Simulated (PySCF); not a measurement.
Quadrupole couplings in `[O+]#[C-]->[Pd](<-[PH3])(<-[PH3])<-[PH3]`, CH₉OP₃Pd

Geometry (Å), atoms numbered from 1 in this order:
```xyz
15

Pd   -0.3103   -0.4921   -0.2033
P    -0.2000   -0.3381    2.1632
H     0.4791    0.7118    2.8514
H     0.3872   -1.3791    2.9396
H    -1.3785   -0.2490    2.9603
P     1.9481   -0.4022   -0.9074
H     2.8276   -1.4970   -0.6651
H     2.8793    0.5887   -0.4736
H     2.2886   -0.2800   -2.2862
P    -1.2480    1.5812   -0.8797
H    -2.6028    1.9089   -0.5815
H    -1.3376    1.9440   -2.2550
H    -0.7337    2.8453   -0.4626
C    -1.2483   -2.0475   -0.8713
O    -1.7834   -2.9711   -1.2849
```

Level of theory for the field gradients with picture change: PBE0/pcSseg-1 (x2c-TZVPall-2c with s functions decontracted on Pd, pcSseg-1 with s functions decontracted on P), 2c X2C, spin–orbit coupling included (SNSO), isolated molecule, Gaussian nuclear model, structure from PBE0-D3(BJ)/def2-SVP (PySCF integrals, density fitting).

Quadrupole moments (barn): 105Pd 0.66, 17O -0.02558. Density functionals give field gradients at transition metals only roughly, most of all for d10 centres.

Problem. Give Vzz, the asymmetry η and eQq/h.

Solution. 
```tsv
nucleus	atoms	Vzz (au)	η	eQq/h (MHz)
105Pd	Pd1	-0.715	0.03	-110.9
17O	O15	-0.304	0.01	1.83
```

Problem. Where would the pure NQR of 105Pd at Pd1 lie?

Solution. I = 5/2 and η near 0: ν(±1/2 ↔ ±3/2) = 3/20 |eQq/h| = 17 MHz and ν(±3/2 ↔ ±5/2) = 33 MHz, for the free molecule; solids mostly lie some per cent lower.

Problem. What do the heavy atoms' gradients become without picture change?

Solution. 
```json
{"atoms": "Pd1", "with picture change": "-0.715", "without": "-0.866"}
```

Vzz in au. Without picture change the untransformed operator acts on decoupled orbitals, whose amplitude near the nucleus is too large.

Cost: the PySCF run behind this (15 atoms in its input) took 8 min of wall time on one thread of Arm Neoverse V1, with a peak memory of 1.8 GiB. The host was shared with other jobs.
